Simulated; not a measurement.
CH4FGaSe can be A, `C[Se][GaH][F]`, or B, `[CH3][Ga]([F])[SeH]`.

Gas-phase electronic energies from the program, PBE0-D4/def2-TZVP geometries. CCSD(T)/CBS is the MP2 limit (def2-TZVPP, def2-QZVPP) plus CCSD(T) − MP2 in def2-TZVPP, frozen cores. DFT in def2-TZVPP. For Ga, Se outer-core shells are correlated without core-valence functions, which leaves a few kJ/mol of doubt a bond. Scalar relativity is left out up to krypton. Each species was taken in one conformer, which may not be the lowest.

Which isomer does CCSD(T)/CBS put lower? Give the gap. (Estimate.)

The calculation gave: B, by 52.0 kJ/mol.

Give E(B) − E(A) in kJ/mol with CCSD(T)/def2-TZVPP, MP2/def2-TZVPP, PBE0-D4, r2SCAN-D4, B2PLYP, CCSD(T)/def2-SVP, ωB97M-V. (Best estimate.)

The program gave: CCSD(T)/def2-TZVPP -50.2, MP2/def2-TZVPP -51.6, PBE0-D4 -48.0, r2SCAN-D4 -48.8, B2PLYP -49.1, CCSD(T)/def2-SVP -55.0, ωB97M-V -48.8. None reverses the order clearly.

Does the order hold for the free energy at 298.15 K (harmonic terms from PBE0-D4)? (Best estimate.)

The program gave: Yes: G(B) − G(A) = -57.3 kJ/mol, for one conformer each. Modes under 60 cm⁻¹, often nearly free rotors, make the harmonic entropy too high.

Largest T1 diagnostic: 0.012.

Leaving LDA and LC-ωPBE aside and taking each functional with its dispersion term where it has one, the values, not all of them listed here, spread over 8.4 kJ/mol, from PBE-QIDH to B97M-V.

Wall times of runs on species here (8 atoms): LC-wPBE/def2-TZVPP single point (2 runs), 2.9 to 5.5 s each on 2 to 4 threads; PBE0-D4/def2-TZVP vibrational analysis (2 runs), 85 s to 2.2 min each on 2 to 4 threads, plus one NVIDIA H100 GPU for one of the runs. The processor was AMD EPYC 7R13 (where recorded). Some hosts and some GPUs were shared, so the times are rough. The program was a development build.
